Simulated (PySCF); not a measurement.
Finite-field polarisability of H⁻ (hydrogen, charge -1)

1s2, closed-shell 1S. Computed with PySCF 2.14 in def2-TZVPPD (3s3p1d, 17 functions), with no relativity, point nucleus. Frozen: nothing. Energy changes in a uniform field (μhartree):

```json
{"axis": "x", "F (au)": "0.003", "HF": "-100.839", "MP2": "-99.249", "CCSD": "-103.938", "CCSD(T)": "-103.938"}
{"axis": "x", "F (au)": "0.006", "HF": "-403.189", "MP2": "-396.812", "CCSD": "-415.490", "CCSD(T)": "-415.490"}
```

**Question.** Derive α along x at CCSD(T) from the two fields.

**Answer.** With ΔE = −αF²/2 − γF⁴/24, α = −(16 ΔE(F) − ΔE(2F))/(6F²) = 23.10 bohr³.

**Question.** And the mean polarisability at each level?

**Answer.** HF 22.41, MP2 22.06, CCSD 23.10, CCSD(T) 23.10 bohr³.

The polarisability of an anion needs two sets of diffuse s and p functions; this basis lacks them, so these values show the method and not the converged property.
